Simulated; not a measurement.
`C[Se][GaH][F]` + HBr → `[F][GaH][Br]` + `C[SeH]` at 400 K and 1 bar (ligand exchange at a Ga–Se bond).

Calculated with an electronic-structure code (gas phase, PBE0-D4/def2-TZVP geometries, no zero-point term in ΔE). CCSD(T)/CBS is the MP2 limit (def2-TZVPP, def2-QZVPP) plus CCSD(T) − MP2 in def2-TZVPP, frozen cores. For Br, Ga, Se outer-core shells are correlated without core-valence functions, which leaves a few kJ/mol of doubt a bond. Scalar relativity is left out up to krypton. One conformer a species, not always the lowest.

```tsv
species	CCSD(T)/CBS energy (Eh)	H − E (kJ/mol)	S (J/(mol·K))
`C[Se][GaH][F]`	-4464.97288	154.9	388.7
HBr	-2573.91920	27.6	207.2
`[F][GaH][Br]`	-4597.74300	46.2	325.2
`C[SeH]`	-2441.15625	135.4	284.5
```

H − E and S are ideal-gas, rigid-rotor, harmonic terms from PBE0-D4/def2-TZVP, for one conformer and one mirror image of each species. 1 Eh = 2625.50 kJ/mol, R = 8.31446 J/(mol·K).

Q: By hand: ΔE, ΔH, ΔS and ΔG.

A: ΔE = (-4597.74300) + (-2441.15625) − (-4464.97288) − (-2573.91920) = -0.00717 Eh = -18.8 kJ/mol. Δ(H − E) = 46.2 + 135.4 − 154.9 − 27.6 = -0.9, so ΔH = -19.7 kJ/mol. ΔS = 325.2 + 284.5 − 388.7 − 207.2 = 13.8 J/(mol·K). ΔG = -19.7 − 400 × (13.8)/1000 = -25.2 kJ/mol.

Q: By hand: the equilibrium constant, and the temperature at which ΔG would vanish if ΔH and ΔS stayed fixed.

A: log₁₀ K = −ΔG/(RT ln 10) = 3.3. ΔH and −TΔS have one sign here, so there is no such temperature.

The number of gas molecules stays the same, so ΔS is small and ΔH decides. A doubt of 5 kJ/mol in ΔE shifts log₁₀ K by 0.7 here. Other conformers and mirror images would add mixing entropy, several J/(mol·K) or more a flexible species. These are equilibria of isolated gas molecules and say nothing of rates. Largest T1 diagnostic: 0.012 (customary marks: 0.02 for closed shells, 0.045 for open ones).

Wall times of runs on species here (2 to 8 atoms): PBE0-D4/def2-TZVPP single point (4 runs), 0.5 to 3.7 s each; PBE0-D4/def2-TZVP relaxation (4 runs), 2.5 s to 2 min each; MP2/def2-QZVPP single point (3 runs), 9.5 to 21 s each; PBE0-D4/def2-TZVP vibrational analysis (4 runs), 3.5 s to 2.2 min each. They ran on 2 to 4 threads of AMD EPYC 7R13 (where recorded). Some hosts were shared with other jobs. The program was a development build.
